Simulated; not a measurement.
## Nudged elastic band run: AsBH7NO2Si

Input file:

```yaml
crystal:
  periodic: [false, false, false]
  atoms:
    - { symbol: O, position_ang: [0.985931, -2.059098, -0.318392] }
    - { symbol: B, position_ang: [0.494376, -0.931656, -0.919394] }
    - { symbol: O, position_ang: [0.499197, -0.882472, -2.283396] }
    - { symbol: "N", position_ang: [-0.030274, 0.199632, -0.190024] }
    - { symbol: Si, position_ang: [-0.207584, 0.296698, 1.542254] }
    - { symbol: As, position_ang: [-0.622939, 1.669845, -1.204641] }
    - { symbol: H, position_ang: [0.955946, -2.031272, 0.643078] }
    - { symbol: H, position_ang: [0.87451, -1.686311, -2.655878] }
    - { symbol: H, position_ang: [-1.640115, 0.440838, 1.943094] }
    - { symbol: H, position_ang: [0.326272, -0.968496, 2.151092] }
    - { symbol: H, position_ang: [0.55798, 1.447134, 2.110204] }
    - { symbol: H, position_ang: [-0.140332, 2.731843, -0.205763] }
    - { symbol: H, position_ang: [-2.032566, 1.738714, -0.597235] }
basis:
  gaussian: { orbitals: def2-SVP }
hamiltonian:
  xc: pbe0
neb:
  order_check: false
  images: 9
  f_tol: 0.05
  max_iterations: 31
  final_atoms:
    - { symbol: O, position_ang: [0.54807614, -1.85219207, 0.04145191] }
    - { symbol: B, position_ang: [0.24849452, -0.69487095, -0.63900246] }
    - { symbol: O, position_ang: [0.30196757, -0.56873369, -2.00097375] }
    - { symbol: "N", position_ang: [-0.1392822, 0.42465399, 0.16806083] }
    - { symbol: Si, position_ang: [-0.18601006, 0.21933295, 1.91682486] }
    - { symbol: As, position_ang: [-0.59472049, 2.08064386, -0.57479461] }
    - { symbol: H, position_ang: [0.81211672, -2.60565782, -0.49032593] }
    - { symbol: H, position_ang: [0.56685463, -1.36109504, -2.47318259] }
    - { symbol: H, position_ang: [-1.17741194, -0.81698173, 2.33568298] }
    - { symbol: H, position_ang: [1.15028259, -0.14841996, 2.4741155] }
    - { symbol: H, position_ang: [-0.5986562, 1.53469016, 2.49326798] }
    - { symbol: H, position_ang: [0.58344319, 2.197962, -1.54244444] }
    - { symbol: H, position_ang: [-1.49475248, 1.55606731, -1.69368128] }
  initial_path:
    images:
      - { positions_ang: [[0.985931, -2.059098, -0.318392], [0.494376, -0.931656, -0.919394], [0.499197, -0.882472, -2.283396], [-0.030274, 0.199632, -0.190024], [-0.207584, 0.296698, 1.542254], [-0.622939, 1.669845, -1.204641], [0.955946, -2.031272, 0.643078], [0.87451, -1.686311, -2.655878], [-1.640115, 0.440838, 1.943094], [0.326272, -0.968496, 2.151092], [0.55798, 1.447134, 2.110204], [-0.140332, 2.731843, -0.205763], [-2.032566, 1.738714, -0.597235]] }
      - { positions_ang: [[1.05648898, -2.05506212, -0.28577687], [0.50172563, -0.91607055, -0.86926817], [0.35436316, -0.90166177, -2.21538299], [0.09799368, 0.25565322, -0.13023661], [-0.24580079, 0.27757129, 1.5562274], [-0.55451088, 1.71085248, -1.14610553], [1.20819624, -2.00365932, 0.40410106], [0.48839402, -1.60409629, -2.4608765], [-1.66501709, 0.31190763, 1.82525612], [0.3119434, -0.94130028, 2.21408201], [0.35671076, 1.44801768, 2.17455966], [0.0053724, 2.79292698, -0.22644826], [-1.89545753, 1.59032006, -0.82513232]] }
      - { positions_ang: [[1.12704697, -2.05102623, -0.25316174], [0.50907526, -0.9004851, -0.81914234], [0.20952932, -0.92085154, -2.14736998], [0.22626136, 0.31167444, -0.07044923], [-0.28401757, 0.25844458, 1.57020081], [-0.48608275, 1.75185996, -1.08757005], [1.46044648, -1.97604664, 0.16512413], [0.10227804, -1.52188159, -2.265875], [-1.68991917, 0.18297726, 1.70741825], [0.2976148, -0.91410457, 2.27707201], [0.15544153, 1.44890135, 2.23891531], [0.1510768, 2.85401095, -0.24713353], [-1.75834906, 1.44192612, -1.05302964]] }
      - { positions_ang: [[1.19760495, -2.04699035, -0.22054661], [0.51642489, -0.88489965, -0.76901651], [0.06469548, -0.9400413, -2.07935698], [0.35452904, 0.36769565, -0.01066184], [-0.32223436, 0.23931787, 1.58417421], [-0.41765463, 1.79286743, -1.02903458], [1.71269672, -1.94843396, -0.07385281], [-0.28383795, -1.43966688, -2.07087349], [-1.71482126, 0.05404688, 1.58958037], [0.28328621, -0.88690885, 2.34006202], [-0.04582771, 1.44978503, 2.30327097], [0.2967812, 2.91509493, -0.26781879], [-1.62124059, 1.29353218, -1.28092696]] }
      - { positions_ang: [[1.26816294, -2.04295446, -0.18793149], [0.52377452, -0.8693142, -0.71889068], [-0.08013836, -0.95923107, -2.01134397], [0.48279673, 0.42371687, 0.04912554], [-0.36045114, 0.22019116, 1.59814761], [-0.34922651, 1.83387491, -0.9704991], [1.96494696, -1.92082127, -0.31282975], [-0.66995393, -1.35745218, -1.87587199], [-1.73972335, -0.07488349, 1.4717425], [0.26895761, -0.85971313, 2.40305203], [-0.24709695, 1.45066871, 2.36762663], [0.4424856, 2.9761789, -0.28850406], [-1.48413212, 1.14513825, -1.50882428]] }
      - { positions_ang: [[1.33872092, -2.03891858, -0.15531636], [0.53112415, -0.85372875, -0.66876485], [-0.22497221, -0.97842084, -1.94333096], [0.61106441, 0.47973809, 0.10891293], [-0.39866793, 0.20106445, 1.61212101], [-0.28079838, 1.87488239, -0.91196363], [2.2171972, -1.89320859, -0.55180668], [-1.05606991, -1.27523747, -1.68087049], [-1.76462543, -0.20381386, 1.35390462], [0.25462901, -0.83251742, 2.46604204], [-0.44836618, 1.45155238, 2.43198228], [0.58819001, 3.03726288, -0.30918932], [-1.34702365, 0.99674431, -1.7367216]] }
      - { positions_ang: [[1.18059197, -2.00157328, -0.11596271], [0.47459822, -0.82195719, -0.66281237], [-0.11958425, -0.89648341, -1.95485952], [0.46099509, 0.46872127, 0.12074251], [-0.35613635, 0.20471815, 1.67306178], [-0.3435828, 1.91603469, -0.84452983], [1.9361811, -2.03569844, -0.53951053], [-0.731485, -1.29240899, -1.83933291], [-1.64718274, -0.32644743, 1.55026029], [0.43375973, -0.69569793, 2.46765673], [-0.47842419, 1.46817994, 2.44423942], [0.58724064, 2.8694027, -0.55584035], [-1.37656941, 1.10860891, -1.72811353]] }
      - { positions_ang: [[1.02246301, -1.96422798, -0.07660905], [0.4180723, -0.79018563, -0.65685989], [-0.0141963, -0.81454598, -1.96638807], [0.31092576, 0.45770445, 0.13257209], [-0.31360478, 0.20837185, 1.73400255], [-0.40636723, 1.95718698, -0.77709602], [1.65516501, -2.17818828, -0.52721438], [-0.4069001, -1.3095805, -1.99779533], [-1.52974004, -0.44908101, 1.74661596], [0.61289044, -0.55887843, 2.46927142], [-0.50848219, 1.48480749, 2.45649656], [0.58629128, 2.70154253, -0.80249137], [-1.40611518, 1.22047351, -1.71950547]] }
      - { positions_ang: [[0.86433406, -1.92688268, -0.0372554], [0.36154637, -0.75841407, -0.65090741], [0.09119166, -0.73260855, -1.97791663], [0.16085644, 0.44668763, 0.14440167], [-0.2710732, 0.21202555, 1.79494332], [-0.46915165, 1.99833927, -0.70966222], [1.37414891, -2.32067813, -0.51491823], [-0.08231519, -1.32675202, -2.15625775], [-1.41229734, -0.57171458, 1.94297164], [0.79202116, -0.42205894, 2.47088611], [-0.53854019, 1.50143505, 2.4687537], [0.58534192, 2.53368235, -1.04914239], [-1.43566095, 1.33233811, -1.71089741]] }
      - { positions_ang: [[0.7062051, -1.88953738, 0.00209825], [0.30502045, -0.72664251, -0.64495493], [0.19657961, -0.65067112, -1.98944519], [0.01078712, 0.43567081, 0.15623125], [-0.22854163, 0.21567925, 1.85588409], [-0.53193607, 2.03949157, -0.64222841], [1.09313282, -2.46316797, -0.50262208], [0.24226972, -1.34392353, -2.31472017], [-1.29485464, -0.69434815, 2.13932731], [0.97115187, -0.28523945, 2.4725008], [-0.56859819, 1.5180626, 2.48101084], [0.58439255, 2.36582217, -1.29579342], [-1.46520671, 1.44420271, -1.70228934]] }
      - { positions_ang: [[0.54807614, -1.85219207, 0.04145191], [0.24849452, -0.69487095, -0.63900246], [0.30196757, -0.56873369, -2.00097375], [-0.1392822, 0.42465399, 0.16806083], [-0.18601006, 0.21933295, 1.91682486], [-0.59472049, 2.08064386, -0.57479461], [0.81211672, -2.60565782, -0.49032593], [0.56685463, -1.36109504, -2.47318259], [-1.17741194, -0.81698173, 2.33568298], [1.15028259, -0.14841996, 2.4741155], [-0.5986562, 1.53469016, 2.49326798], [0.58344319, 2.197962, -1.54244444], [-1.49475248, 1.55606731, -1.69368128]] }
```

Launched with:

```bash
$ dft run input.yaml --threads 2 --pin off --max-ram 3072MiB --backend cpu --events-out ev --progress --plain --runs-dir out
```

Output, in part (warnings, iteration lines):

```
NEB end point (image 0): max|allowed force component| = 8.990e-3 eV/Å (the criterion of neb.relax_end_points is 1.000e-2)
NEB end point (image 10): max|allowed force component| = 5.137e-3 eV/Å (the criterion of neb.relax_end_points is 1.000e-2)
NEB iter   1: max|band force component| = 1.218e2 eV/Å  barrier→ = 27.0847 eV  barrier← = 26.9390 eV  Δτ_max = 0.2000 Å  (310 SCF iters)
NEB iter   2: max|band force component| = 2.538e1 eV/Å  barrier→ = 5.3245 eV  barrier← = 5.1789 eV  Δτ_max = 0.2000 Å  (308 SCF iters)
NEB iter   3: max|band force component| = 1.461e1 eV/Å  barrier→ = 2.9134 eV  barrier← = 2.7677 eV  Δτ_max = 0.2000 Å  (277 SCF iters)
NEB iter   4: max|band force component| = 5.962e0 eV/Å  barrier→ = 1.9613 eV  barrier← = 1.8156 eV  Δτ_max = 0.2000 Å  (272 SCF iters)
NEB iter   5: max|band force component| = 1.884e0 eV/Å  barrier→ = 1.6247 eV  barrier← = 1.4790 eV  Δτ_max = 0.2000 Å  (279 SCF iters)
NEB iter   6: max|band force component| = 1.315e0 eV/Å  barrier→ = 1.6380 eV  barrier← = 1.4923 eV  Δτ_max = 0.1939 Å  (276 SCF iters)
NEB iter   7: max|band force component| = 8.350e0 eV/Å  barrier→ = 1.7382 eV  barrier← = 1.5925 eV  Δτ_max = 0.1011 Å  (270 SCF iters)
NEB iter   8: max|band force component| = 1.762e0 eV/Å  barrier→ = 1.4645 eV  barrier← = 1.3189 eV  Δτ_max = 0.1994 Å  (264 SCF iters)
NEB iter   9: max|band force component| = 6.605e-1 eV/Å  barrier→ = 1.6491 eV  barrier← = 1.5034 eV  Δτ_max = 0.2000 Å  (270 SCF iters)
NEB iter  10: max|band force component| = 8.176e-1 eV/Å  barrier→ = 2.1479 eV  barrier← = 2.0022 eV  Δτ_max = 0.1022 Å  (268 SCF iters)
NEB iter  11: max|band force component| = 6.068e-1 eV/Å  barrier→ = 2.6021 eV  barrier← = 2.4564 eV  Δτ_max = 0.2000 Å  (275 SCF iters)
NEB iter  12: max|band force component| = 8.940e-1 eV/Å  barrier→ = 2.8654 eV  barrier← = 2.7197 eV  Δτ_max = 0.2000 Å  (280 SCF iters)
NEB iter  13: max|band force component| = 9.357e-1 eV/Å  barrier→ = 2.7573 eV  barrier← = 2.6116 eV  Δτ_max = 0.1004 Å  (274 SCF iters)
NEB iter  14: max|band force component| = 1.041e0 eV/Å  barrier→ = 2.4796 eV  barrier← = 2.3339 eV  Δτ_max = 0.1006 Å  (265 SCF iters)
NEB iter  15: max|band force component| = 1.594e0 eV/Å  barrier→ = 2.1587 eV  barrier← = 2.0130 eV  Δτ_max = 0.1993 Å  (270 SCF iters)
NEB iter  16: max|band force component| = 2.018e0 eV/Å  barrier→ = 1.5418 eV  barrier← = 1.3961 eV  Δτ_max = 0.2000 Å  (273 SCF iters)
NEB iter  17: max|band force component| = 1.572e0 eV/Å  barrier→ = 0.8956 eV  barrier← = 0.7500 eV  Δτ_max = 0.1995 Å  (265 SCF iters)
NEB iter  18: max|band force component| = 1.181e0 eV/Å  barrier→ = 1.2477 eV  barrier← = 1.1020 eV  Δτ_max = 0.2000 Å  (269 SCF iters)
NEB iter  19: max|band force component| = 7.395e-1 eV/Å  barrier→ = 1.4588 eV  barrier← = 1.3132 eV  Δτ_max = 0.2000 Å  (270 SCF iters)
NEB iter  20: max|band force component| = 5.872e-1 eV/Å  barrier→ = 2.0122 eV  barrier← = 1.8665 eV  Δτ_max = 0.2000 Å  (263 SCF iters)
NEB iter  21: max|band force component| = 7.794e-1 eV/Å  barrier→ = 2.4484 eV  barrier← = 2.3027 eV  Δτ_max = 0.1006 Å  (264 SCF iters)
NEB iter  22: max|band force component| = 5.466e-1 eV/Å  barrier→ = 2.6333 eV  barrier← = 2.4877 eV  Δτ_max = 0.1004 Å  (271 SCF iters)
NEB iter  23: max|band force component| = 5.874e-1 eV/Å  barrier→ = 2.7881 eV  barrier← = 2.6424 eV  Δτ_max = 0.1000 Å  (267 SCF iters)
NEB iter  24: max|band force component| = 1.148e0 eV/Å  barrier→ = 2.9762 eV  barrier← = 2.8305 eV  CI = image 4  Δτ_max = 0.0998 Å  (276 SCF iters)
NEB iter  25: max|band force component| = 1.064e0 eV/Å  barrier→ = 2.8257 eV  barrier← = 2.6800 eV  CI = image 4  Δτ_max = 0.1002 Å  (264 SCF iters)
NEB iter  26: max|band force component| = 9.681e-1 eV/Å  barrier→ = 2.7493 eV  barrier← = 2.6036 eV  CI = image 4  Δτ_max = 0.1999 Å  (275 SCF iters)
NEB iter  27: max|band force component| = 6.991e-1 eV/Å  barrier→ = 2.6497 eV  barrier← = 2.5041 eV  CI = image 4  Δτ_max = 0.1993 Å  (276 SCF iters)
NEB iter  28: max|band force component| = 4.375e-1 eV/Å  barrier→ = 2.4952 eV  barrier← = 2.3495 eV  CI = image 4  Δτ_max = 0.1995 Å  (264 SCF iters)
NEB iter  29: max|band force component| = 3.112e-1 eV/Å  barrier→ = 2.4115 eV  barrier← = 2.2658 eV  CI = image 4  Δτ_max = 0.1995 Å  (278 SCF iters)
NEB iter  30: max|band force component| = 2.682e-1 eV/Å  barrier→ = 2.3505 eV  barrier← = 2.2048 eV  CI = image 4  Δτ_max = 0.1997 Å  (275 SCF iters)
NEB iter  31: max|band force component| = 1.842e-1 eV/Å  barrier→ = 2.3099 eV  barrier← = 2.1642 eV  CI = image 4  Δτ_max = 0.1172 Å  (273 SCF iters)
Error: NEB band did not converge after 31 iterations: max|band force component| = 1.84e-1 eV/Å (threshold 5.0e-2); raise `neb.max_iterations` in a new run, which can start from the last band evaluated (`neb.initial_path`, with `crystal.atoms` and `neb.final_atoms` set to its first and last images), …
```

It did not converge within its limit. The band didn't meet its force threshold, so its energies are provisional: the largest band force was still 0.18 eV/Å, and over the last iterations the top moved between 2.31 and 2.41 eV. Inner images lie below an end point, which means an intermediate or an end that isn't the lowest structure nearby.

Final band (atoms are numbered from 1 in the order of the input):

| image | path coordinate (Å) | energy (eV) | height of As6 over the plane of its neighbours (Å) |
| --- | --- | --- | --- |
| 0 | 0.00 | 0.00 | -0.88 |
| 1 | 1.03 | 0.04 | -0.87 |
| 2 | 2.06 | 0.14 | -0.86 |
| 3 | 3.09 | 0.33 | -0.79 |
| 4 | 4.11 | 2.31 | -0.01 |
| 5 | 5.52 | 0.22 | 0.83 |
| 6 | 6.92 | 0.08 | 0.85 |
| 7 | 8.32 | 0.06 | 0.84 |
| 8 | 9.73 | 0.19 | 0.84 |
| 9 | 11.13 | 0.18 | 0.85 |
| 10 | 12.53 | 0.15 | 0.85 |

Run time: 19 min on 2 threads of Intel(R) Xeon(R) Platinum 8488C (Sapphire Rapids) (shared host), peak memory 0.46 GiB.
